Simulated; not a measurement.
Reaction (ligand exchange at the In–C bond): `[InH2][CH]1C[SiH2]1` + `CC(C)(C)N` → `CC(C)(C)[NH][InH2]` + `C1C[SiH2]1`

Gas-phase electronic energies from the program, PBE0-D4/def2-TZVP geometries. CCSD(T)/CBS adds triple-zeta CCSD(T) − MP2 to the extrapolated MP2 energy (def2 sets, frozen cores). Functionals use def2-TZVPP. def2 core potentials past Kr. For In outer-core shells are correlated without core-valence functions, which leaves a few kJ/mol of doubt a bond. One conformer a species, not always the lowest.

| species | r2SCAN energy (Eh) |
| --- | --- |
| `[InH2][CH]1C[SiH2]1` | -560.00879 |
| `CC(C)(C)N` | -213.75489 |
| `CC(C)(C)[NH][InH2]` | -404.54244 |
| `C1C[SiH2]1` | -369.22994 |

Task: Work out ΔE.

Result: ΔE = (-404.54244) + (-369.22994) − (-560.00879) − (-213.75489) = -0.00870 Eh = -5.5 kcal/mol. CCSD(T)/CBS gives -5.8 kcal/mol.

Largest T1 diagnostic among the species: 0.014.

The D4 term adds −0.8 kcal/mol with B3LYP and −0.5 kcal/mol with PBE0; it sums over pairs of atoms, weighted by their polarisabilities, and B3LYP, whose exchange is more repulsive, gets the larger term. From PBE to PBE0 (25 % exact exchange), in def2-TZVPP and without D4, ΔE moves by +1.0 kcal/mol.

B3LYP here is the variant with VWN-RPA as its local correlation; programs differ in this.

Wall-clock times of runs on species here (9 to 18 atoms): PBE0-D4/def2-TZVPP single point (4 runs), 2.5 to 6.5 s each on 2 to 4 threads, plus one NVIDIA H100 GPU for one of the runs; PBE0-D4/def2-TZVP vibrational analysis (2 runs), 1.8 to 5.1 min each on 2 to 4 threads. They ran on Arm Neoverse N1 or Intel Xeon Platinum 8175M (where recorded). Some hosts and some GPUs were shared, and the program was a development build.
